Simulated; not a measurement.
Pt, configuration [Xe] 4f14 5d9 6s1 (the NIST ground configuration). All-electron calculation, Dirac Kohn-Sham, PBE, spin-unpolarised, spherical densities, finite nucleus; open shells fill j = l - 1/2 first; Fermi nuclear charge, rms radius 5.427 fm. Program: a radial shooting solver on a logarithmic mesh with Libxc functionals.

Unscreened Slater integrals over Kohn-Sham orbitals (hartree). Large and small components are both included.

\begin{tabular}{lr}
integral & value \\ \hline
F0(5d5/2,5d5/2) & 0.52629 \\
F2(5d5/2,5d5/2) & 0.26305 \\
F4(5d5/2,5d5/2) & 0.17103 \\
F0(5d5/2,6s1/2) & 0.36657 \\
G2(5d5/2,6s1/2) & 0.096890 \\
F0(5d5/2,5d3/2) & 0.53960 \\
F2(5d5/2,5d3/2) & 0.27032 \\
G2(5d5/2,5d3/2) & 0.26991 \\
G4(5d5/2,5d3/2) & 0.17584 \\
F0(5d5/2,5p3/2) & 0.62216 \\
F2(5d5/2,5p3/2) & 0.29560 \\
G1(5d5/2,5p3/2) & 0.35149 \\
G3(5d5/2,5p3/2) & 0.21569 \\
F0(6s1/2,6s1/2) & 0.30831 \\
F0(6s1/2,5d3/2) & 0.37061 \\
G2(6s1/2,5d3/2) & 0.088519 \\
F0(6s1/2,5p3/2) & 0.39065 \\
G1(6s1/2,5p3/2) & 0.027365 \\
F0(5d3/2,5d3/2) & 0.55387 \\
F2(5d3/2,5d3/2) & 0.27879 \\
F0(5d3/2,5p3/2) & 0.64366 \\
F2(5d3/2,5p3/2) & 0.31302 \\
G1(5d3/2,5p3/2) & 0.38003 \\
G3(5d3/2,5p3/2) & 0.23338 \\
F0(5p3/2,5p3/2) & 0.79250 \\
F2(5p3/2,5p3/2) & 0.42593 \\
\end{tabular}

Timing: the calculation behind this took 0.17 s of wall time on one thread (processor not recorded).
